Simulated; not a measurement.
Reactions of `C[CH2][In]([Cl])[Cl]`.

Gas-phase electronic energies from the program, PBE0-D4/def2-TZVP geometries. CBS: MP2 limit from def2 TZ/QZ plus the TZ coupled-cluster correction, frozen cores. This one scheme is used for every species, atoms too. Functionals use def2-TZVPP. Open shells (•) are unrestricted, without spin–orbit coupling. Spin–orbit coupling would lower the free atoms: a little for Cl. def2 core potentials past Kr. Bonds to Cd, In are less sure, by a few kJ/mol each and by 10 to 20 or more in all where they break to atoms, as the def2 sets lack core-valence functions. Each species was taken in one conformer, which may not be the lowest.

| reaction | ωB97M-V (kcal/mol) | ωB97X-V (kcal/mol) | PBE0-D4 (kcal/mol) |
| --- | --- | --- | --- |
| `C[CH2][In]([Cl])[Cl]` + H₂O → `[OH][In]([Cl])[Cl]` + ethane | -7.3 | -8.4 | -6.1 |
| `C[CH2][In]([Cl])[Cl]` + `[NH2][Cd][SH]` → `C[S][Cd][NH2]` + `[CH3][In]([Cl])[Cl]` | 3.6 | 3.6 | 3.6 |
| `C[CH2][In]([Cl])[Cl]` + H–F → `C[CH2][In]([F])[Cl]` + HCl | 13.2 | 12.3 | 14.6 |
| `C[CH2][In]([Cl])[Cl]` + NH₃ → `C[CH2][In]([NH2])[Cl]` + HCl | 26.4 | 26.3 | 27.2 |
| `C[CH2][In]([Cl])[Cl]` + `CCS` → `CCCCS` + `[Cl][InH][Cl]` | 4.7 | 4.3 | 5.3 |
| `C[CH2][In]([Cl])[Cl]` + `FC1=C(Cl)[SiH2]1` → `C[CH2][In]([F])[Cl]` + `ClC1=C(Cl)[SiH2]1` | 6.4 | 6.1 | 6.4 |
| `C[CH2][In]([Cl])[Cl]` + `N=C=O` → `O=C=[N][In]([Cl])[Cl]` + ethane | -14.0 | -15.0 | -12.9 |
| `C[CH2][In]([Cl])[Cl]` → Cl• + `C[CH2][In][Cl]`• | 93.8 | 94.6 | 90.8 |
| `C[CH2][In]([Cl])[Cl]` + propane → `C[CH2][In]([Cl])[CH](C)C` + HCl | 36.7 | 37.4 | 36.5 |
| `C[CH2][In]([Cl])[Cl]` + H₂O → `C[CH2][In]([OH])[Cl]` + HCl | 22.7 | 22.3 | 23.8 |

(1) Give the CCSD(T)/CBS values in the same order. (Best estimate.)

Largest T1 diagnostic: 0.018, for `N=C=O`.

Answers

(1) The calculation gave: -6.5, 4.2, 14.2, 25.3, 6.5, 4.2, -14.5, 94.2, 34.7, 22.2 kcal/mol.

Wall times of runs on species here (2 to 19 atoms): PBE0-D4/def2-TZVPP single point (23 runs), 0.15 to 23 s each on 2 to 4 threads, plus one NVIDIA H100 GPU for 2 of the runs; PBE0-D4/def2-TZVP vibrational analysis (20 runs), 0.8 s to 4.7 min each on 2 to 4 threads, plus one NVIDIA H100 GPU for one of the runs. They ran on various AMD EPYC, Arm Neoverse and Intel Xeon processors (where recorded). Some hosts and some GPUs were shared with other jobs. The program was a development build.
